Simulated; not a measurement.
Reactions of `OB[SiH](O)F`.

Calculated with an electronic-structure code (gas phase, PBE0-D4/def2-TZVP geometries, no zero-point term in ΔE). CBS: MP2 limit from def2 TZ/QZ plus the TZ coupled-cluster correction, frozen cores. This one scheme is used for every species, atoms too. DFT in def2-TZVPP. B3LYP here is the variant with VWN-RPA as its local correlation; programs differ in this. No spin–orbit coupling; open shells (•) take unrestricted orbitals. Spin–orbit coupling would lower the free atoms: a little for B, F, O, Si. One conformer a species, not always the lowest.

```tsv
reaction	PBE-D4 (eV)	B3LYP-D4 (eV)	ωB97X-V (eV)
`OB[SiH](O)F` → `OB(O)[SiH2]F`	-0.35	-0.28	-0.27
`OB[SiH](O)F` + H₂ → `O[SiH2]F` + `BO`	-0.37	-0.49	-0.50
`OB[SiH](O)F` + `OCO` → `OBOCO` + `O[SiH2]F`	-1.52	-1.66	-1.63
`OB[SiH](O)F` + `OBF` → `OBOBF` + `O[SiH2]F`	-1.31	-1.48	-1.44
`OB[SiH](O)F` + H–F → `O[SiH](F)F` + `BO`	-1.79	-1.99	-1.99
`OB[SiH](O)F` → `BO[SiH](O)F`	-1.20	-1.42	-1.40
`OB[SiH](O)F` → B• + F• + 4 H• + 2 O• + Si•	36.90	36.29	36.49
`OB[SiH](O)F` + `[AlH3]` → `OB[SiH](F)[AlH2]` + H₂O	0.89	1.14	1.17
`OB[SiH](O)F` + H₂ → `B[SiH](O)F` + H₂O	1.39	1.36	1.31
`OB[SiH](O)F` + `OCS` → `OBSCO` + `O[SiH2]F`	-1.19	-1.20	-1.17
```

Problem. Give the CCSD(T)/CBS values in the same order. (An estimate is asked.)

Solution. Computed: -0.24, -0.51, -1.65, -1.47, -1.99, -1.46, 36.54, 1.13, 1.28, -1.21 eV.

Largest T1 diagnostic: 0.014, for `OB[SiH](F)[AlH2]`.

Wall-clock times of runs on species here (2 to 10 atoms): PBE0-D4/def2-TZVPP single point (18 runs), 0.05 to 3.8 s each; PBE0-D4/def2-TZVP vibrational analysis (15 runs), 0.15 s to 3.1 min each. They ran on 2 to 4 threads of various AMD EPYC, Arm Neoverse and Intel Xeon processors (where recorded). Some hosts were shared, so the times are rough. The program was a development build.
